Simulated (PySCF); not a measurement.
Geometries of 2 isomers of C3H6CuNO (singlet state), from PySCF 2.14.0, PBE0-D3(BJ)/def2-SVP geometry optimisation, gas phase. One conformer each, no zero-point energy, no frequencies.

Question: Which isomer lies lower at this level?
A.
```xyz
12
angstrom
Cu     0.160   -0.336   -0.836
C      0.112   -0.450    0.962
N      0.080   -0.503    2.128
C      0.037   -0.570    3.530
H     -0.030   -1.619    3.854
H     -0.840   -0.024    3.907
H      0.947   -0.122    3.958
O      0.228   -0.283   -2.610
C     -0.075    0.721   -3.490
H     -1.089    1.167   -3.353
H     -0.052    0.356   -4.540
H      0.636    1.581   -3.458
```
B.
```xyz
12
angstrom
Cu     0.068   -0.343   -0.872
N      0.075   -0.438    0.950
C      0.072   -0.491    2.106
C      0.067   -0.559    3.551
H      0.051   -1.610    3.875
H     -0.824   -0.052    3.949
H      0.967   -0.074    3.956
O      0.068   -0.364   -2.651
C     -0.074    0.710   -3.489
H     -1.034    1.268   -3.372
H     -0.050    0.388   -4.555
H      0.729    1.481   -3.397
```

Answer: B. That is `CC#[N]->[Cu][O]C` (Cu(NCMe)(OMe)), 11.0 kcal/mol below the other.

```tsv
SMILES	atoms numbered as above	E (Eh)	relative (kcal/mol)	relative (kJ/mol)	dipole (D)
CC#[N]->[Cu][O]C	–	-1887.47767	0.0	0.0	9.73
C[N+]#[C-]->[Cu][O]C	–	-1887.46012	11.0	46.1	8.70
```

Time and hardware: of two timed runs behind this (PBE0-D3(BJ)/def2-SVP geometry optimisation; inputs of 12 atoms), the shorter needed 69 s of wall time and the longer 2.8 min, on one thread of AMD EPYC or Arm Neoverse V2. The hosts were shared with other jobs.
